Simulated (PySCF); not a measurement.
**Structure from NMR data**

An unknown has the formula C7H12BN. Its calculated NMR data are:

1H NMR (500 MHz, computed): δ 1.93 (m, 2H), 1.67 (m, 2H), 1.13 (m, 1H), 1.05 (m, 3H), 0.92 (m, 2H), 0.84 (m, 2H).

13C{1H} NMR (computed): δ 131.0, 34.8, 33.1 (2C), 30.5 (2C), 24.6.

- shieldings: GIAO CAM-B3LYP/pcSseg-1
- geometry from PBE0-D3(BJ)/def2-SVP
- code: PySCF 2.14
- non-relativistic, no solvent model, single conformer, one averaged value for each set of equivalent atoms

Shifts are taken against calculated references (same method and geometry level): TMS for 1H, 13C.

Question: Choose the structure that fits.
A. CC1CCB(C#N)CC1
B. [BH3-][n+]1ccc(CC)cc1
C. [BH3-][n+]1cccc(CC)c1
D. [BH3-][n+]1cccc(C)c1C

Answer: A. 

5 carbon signals for 7 carbons: some carbons are equivalent by symmetry or fast rotation. Carbon types of the structure: 1 × C, 1 × CH, 4 × CH2, 1 × CH3, which accounts for all hydrogens. δC 131.0: nitrile carbon; typical of a nitrile. δC 33.1: sp3 CH2 in a ring; aliphatic region, no heteroatom directly attached. δC 24.6: methyl carbon; a saturated carbon with 1 carbon neighbour and no heteroatom attached. δH 1.13: hydrogen on an sp3 CH in a ring; far from electronegative atoms and π systems. δH 1.05: hydrogen on a methyl carbon; far from electronegative atoms and π systems.

The others: [BH3-][n+]1cccc(CC)c1 would give 7 carbon signals, not 5; [BH3-][n+]1cccc(C)c1C would give 7 carbon signals, not 5; [BH3-][n+]1ccc(CC)cc1 would give 5 signals for carbon-bound and other non-exchanging H, not 6.

A carbon bonded to boron is broadened by the quadrupolar boron nucleus and is often missing from a measured spectrum. Shifts are as computed, not scaled to solution data. Of 1211 compounds with measured shifts, 218 miss one by over three times the rms of a fit or turn the order of signals round; such compounds aren't used in these exercises. No couplings were computed; multiplicities are counted from neighbouring protons, with m where these are inequivalent, close in shift, in a saturated or five-membered ring or joined by F or P, and br s for small geminal =CH2 splittings.

Run times: 4 timed runs behind this (CAM-B3LYP/pcSseg-1 NMR shielding; inputs of 21 atoms) took 37 to 55 s of wall time each, on one thread of Arm Neoverse V1 or Intel Xeon 6975P-C. The hosts were shared, so the times are rough.
